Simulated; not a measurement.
Reactions of C2H8S2Si (`C[SiH2]SSC`).

Calculated with an electronic-structure code (gas phase, PBE0-D4/def2-TZVP geometries, no zero-point term in ΔE). CBS: MP2 limit from def2 TZ/QZ plus the TZ coupled-cluster correction, frozen cores. DFT in def2-TZVPP. B3LYP here is the variant with VWN-RPA as its local correlation; programs differ in this. def2 core potentials past Kr. For Br, Se, Zr outer-core shells are correlated without core-valence functions, which leaves a few kJ/mol of doubt a bond. Scalar relativity is left out up to krypton. One conformer a species, not always the lowest.

```
                                                                        reaction  MP2/CBS(def2) (kJ/mol)  B3LYP-D4 (kJ/mol)  ωB97X-V (kJ/mol)  CCSD(T)/CBS(def2) (kJ/mol)
                             `C[SiH2]SSC` + `CC(=O)O` → `C[SiH2]OC(C)=O` + `CSS`                     -16                -22               -23                         -21
                              `C[SiH2]SSC` + `CC[SeH]` → `CC[Se][SiH2]C` + `CSS`                       2                  3                 2                           1
                                   `C[SiH2]SSC` + `CCS` → `C[SiH2]C(C)S` + `CSS`                      76                 73                71                          73
`C[SiH2]SSC` + `[OH][Zr]([F])([F])[Br]` → `C[O][Zr]([F])([F])[Br]` + `CSS[SiH3]`                      98                 83                86                          91
                           `C[SiH2]SSC` + `BC(=C)Br` → `C=C(Br)BC` + `C[SiH2]SS`                     -49                -51               -51                         -51
                         `C[SiH2]SSC` + `S[SiH2]Cl` → `C[SiH2]S[SiH2]Cl` + `CSS`                       0                  2                -1                           0
         `C[SiH2]SSC` + `F[SiH2]N[SiH2]Cl` → `CN([SiH2]F)[SiH2]Cl` + `CSS[SiH3]`                      93                 86                86                          89
                     `C[SiH2]SSC` + `N[PH][AlH2]` → `C[SiH2]N[PH][AlH2]` + `CSS`                      11                  6                 7                           8
                             `C[SiH2]SSC` + `C=C(N)O` → `C=C(O)NC` + `C[SiH2]SS`                      33                 28                26                          29
```

Largest T1 diagnostic: 0.015, for `[OH][Zr]([F])([F])[Br]`.

Wall times of runs on species here (6 to 15 atoms): PBE0-D4/def2-TZVPP single point (22 runs), 1.1 to 10 s each on 2 to 4 threads, plus one NVIDIA H100 GPU for 5 of the runs; wB97X-V/def2-TZVPP single point (22 runs), 2.8 to 19 s each on 2 to 4 threads, plus one NVIDIA H100 GPU for 5 of the runs; PBE0-D4/def2-TZVP relaxation (22 runs), 11 s to 2.9 min each on 2 to 4 threads, plus one NVIDIA H100 GPU for 6 of the runs; PBE0-D4/def2-TZVP vibrational analysis (17 runs), 43 s to 4.6 min each on 2 to 4 threads, plus one NVIDIA H100 GPU for 2 of the runs. They ran on various AMD EPYC, Arm Neoverse and Intel Xeon processors (where recorded). Some hosts and some GPUs were shared with other jobs. The program was a development build.
